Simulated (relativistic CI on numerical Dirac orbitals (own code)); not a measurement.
# Level scheme of Th76+

Computed by Dirac-Coulomb-Breit CI, KLI orbitals optimised for each configuration, model QED (radiative potential, 1s self-energy scaled to tabulated hydrogen-like ionisation energies), unscaled Slater integrals (own radial code, finite nucleus).

Configuration list (outside the closed core [Ne]): 3s²3p², 3s²3p3d, 3s3p³, 3s²3d², 3p⁴, 3s3p²3d, 3p²3d², 3s3p3d², 3p³3d, 3s²3d4s, 3s²3d4p, 3s²3p4s, 3s3p3d4s, 3p³4s, 3s²3p4p, 3s3p3d4p, 3p³4p, 3s²3p4d, 3p²3d4s, 3s²3p4f, 3s3p²4s, 3p²3d4p, 3s3p²4p, 3s3p²4d, 3s3p²4f, 3s²4s², 3s²3p5s, 3s²4s4p, 3s²3p5p, 3s²3p5d, 3s²3p5f, 3s²3p5g, 3s²4p², 3s3p4s², 3s3p4s4p, 3s3p²5s. Levels of other configurations are missing.

The lowest level is 3s²3p² ³P0, with 68 % of that term; Hund's rules for 3s²3p² give ³P with J = 0, in agreement.

```tsv
No.	Configuration	Term	J	E (10³ cm⁻¹)	%	jj configuration (%)
1	3s²3p²	³P	0	0.0	68	3p1/2^2 (100)
2	3s²3p²	³P	1	7430.5	100	3p1/2 3p3/2 (100)
3	3s²3p²	¹D	2	7522.1	65	3p1/2 3p3/2 (100)
4	3s3p³(2P°)	³P°	2	9331.0	48	3s 3p3/2 (97)
5	3s3p³(2D°)	³D°	1	9585.6	23	3s 3p3/2 (75)
6	3s²3p3d	³F°	2	9702.1	74	3p1/2 3d3/2 (99)
7	3s²3p3d	³D°	1	10219.4	39	3p1/2 3d3/2 (75)
8	3s²3p3d	³P°	2	11532.2	47	3p1/2 3d5/2 (99)
9	3s²3p3d	³F°	3	11554.2	48	3p1/2 3d5/2 (100)
10	3s3p²(1S)<2S>3d	³D	1	11655.5	47	3s 3p1/2^2 3d3/2 (100)
11	3s3p²(1S)<2S>3d	³D	2	11736.0	30	3s 3p1/2^2 3d3/2 (99)
12	3s3p²(1S)<2S>3d	³D	3	13438.9	38	3s 3p1/2^2 3d5/2 (100)
13	3s3p²(1S)<2S>3d	³D	2	13589.9	26	3s 3p1/2^2 3d5/2 (99)
14	3s²3p²	³P	2	15033.7	65	3p3/2^2 (99)
15	3s²3p²	¹S	0	15245.4	67	3p3/2^2 (99)
16	3s3p³(2D°)	³D°	2	16640.7	49	3s 3p1/2 3p3/2^2 (95)
17	3s3p³(2D°)	³D°	3	16846.5	95	3s 3p1/2 3p3/2^2 (95)
18	3s3p³(2P°)	³P°	0	16941.7	81	3s 3p1/2 3p3/2^2 (81)
19	3s3p³(2D°)	¹D°	2	17081.5	49	3s 3p1/2 3p3/2^2 (63)
20	3s3p³(2P°)	³P°	1	17106.3	27	3s 3p1/2 3p3/2^2 (74)
21	3s3p³(2P°)	³P°	1	17247.8	32	3s 3p1/2 3p3/2^2 (98)
22	3s²3p3d	³F°	3	17527.8	48	3p3/2 3d3/2 (95)
23	3s²3p3d	³P°	1	17623.7	40	3p3/2 3d3/2 (74)
24	3s²3p3d	³P°	0	17628.2	80	3p3/2 3d3/2 (80)
25	3s²3p3d	³D°	2	17635.7	33	3p3/2 3d3/2 (59)
26	3s3p²(3P)<4P>3d	⁵F	2	18786.0	33	3s 3p1/2 3p3/2 3d3/2 (84)
27	3s3p²(3P)<4P>3d	⁵D	0	18836.8	77	3s 3p1/2 3p3/2 3d3/2 (96)
28	3s3p²(3P)<4P>3d	⁵D	1	18861.8	49	3s 3p1/2 3p3/2 3d3/2 (100)
29	3s²3p3d	³F°	4	18893.0	99	3p3/2 3d5/2 (99)
30	3s3p²(3P)<4P>3d	⁵F	3	18925.0	41	3s 3p1/2 3p3/2 3d3/2 (99)
31	3s²3p3d	¹D°	2	19005.9	43	3p3/2 3d5/2 (98)
32	3p⁴	³P	2	19061.4	35	3p3/2^2 (53)
33	3s3p²(1D)<2D>3d	³G	4	19110.2	33	3s 3p1/2 3p3/2 3d3/2 (98)
34	3s²3p3d	³D°	3	19215.7	65	3p3/2 3d5/2 (97)
35	3p⁴	¹S	0	19221.6	42	3p3/2^2 (64)
36	3s3p²(3P)<2P>3d	³F	2	19244.2	52	3s 3p1/2 3p3/2 3d3/2 (85)
37	3s²3p3d	¹P°	1	19333.5	61	3p3/2 3d5/2 (98)
38	3s3p²(3P)<4P>3d	³D	3	19337.0	31	3s 3p1/2 3p3/2 3d3/2 (98)
39	3s3p²(1D)<2D>3d	³P	1	19388.0	27	3s 3p1/2 3p3/2 3d3/2 (99)
40	3s3p²(1D)<2D>3d	³G	3	19421.4	38	3s 3p1/2 3p3/2 3d3/2 (99)
41	3s3p²(3P)<2P>3d	³D	1	19434.5	47	3s 3p1/2 3p3/2 3d3/2 (99)
42	3s3p²(1D)<2D>3d	³D	2	19444.5	26	3s 3p1/2 3p3/2 3d3/2 (82)
43	3s3p²(3P)<2P>3d	³F	2	19703.8	26	3s 3p1/2 3p3/2 3d3/2 (62)
44	3s3p²(1D)<2D>3d	³D	1	19734.2	39	3s 3p1/2 3p3/2 3d3/2 (98)
45	3s3p²(1D)<2D>3d	³P	0	19764.0	37	3s 3p1/2 3p3/2 3d3/2 (40)
```

Energies count from the lowest computed level; ° marks odd parity. Percentages are summed over parent terms; the parents shown are those of the largest component, closed shells are left out there, and <> holds an intermediate term. Filled j subshells are mostly left out of the jj labels.

The mean weight of the leading LS term, summed over parents, in these 45 levels is 49 %, and that of the leading jj configuration (from the same eigenvectors) 89 %, so jj coupling describes them better and the LS labels are nominal.

At this charge energies of transitions that change n are usually good to better than 1 %, and those within a shell (Δn = 0) to a few per cent.

LS names give the leading component of a level, which can be under half, so a name can repeat, a term be missing and a line seem to break the LS rules.

The calculation behind this took 2.4 s (wall time) on one thread (processor not recorded).
